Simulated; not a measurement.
All-electron atom: Ar IV in [Ne] 3s2 3p3. Method: non-relativistic Kohn-Sham, BLYP, spin-polarised, spherical densities, point nucleus; open shells are filled with parallel spins first; computed with a radial shooting solver on a logarithmic mesh with Libxc functionals.

Local quantities along the radius. ELF = 1/(1 + alpha^2) is the electron localisation function; alpha = (tau - tau_W)/tau_unif compares the Pauli kinetic energy density with that of the uniform gas (summed over spins).

```
   r/bohr * ELF (the largest magnitude, 1, reaches the edge; | marks zero)
 0.003154 |                                                      *
 0.004009 |                                                      *
 0.005138 |                                                      *
 0.006531 |                                                      *
 0.008303 |                                                      *
  0.01064 |                                                      *
  0.01353 |                                                      *
   0.0172 |                                                      *
  0.02204 |                                                      *
  0.02801 |                                                      *
  0.03561 |                                                      *
  0.04563 |                                                      *
  0.05801 |                                                     *
  0.07375 |                                                *
   0.0945 |                                  *
   0.1201 |                *
   0.1527 |             *
   0.1957 |                        *
   0.2488 |                                       *
   0.3163 |                                              *
   0.4053 |                                              *
   0.5152 |                                  *
    0.655 |        *
   0.8327 |         *
    1.067 |                                       *
    1.356 |                                                *
    1.724 |                                               *
     2.21 |                                    *
    2.809 |            *
    3.571 |*
    4.576 *
```

On this mesh the ELF has minima near r = 0.15, 0.74 bohr, which separate the shells, and maxima near 0.36 (0.86), 1.4 (0.90).

Run time: the run behind this took 0.15 s on one thread of Arm Neoverse N1. The host was shared, so the time is rough.
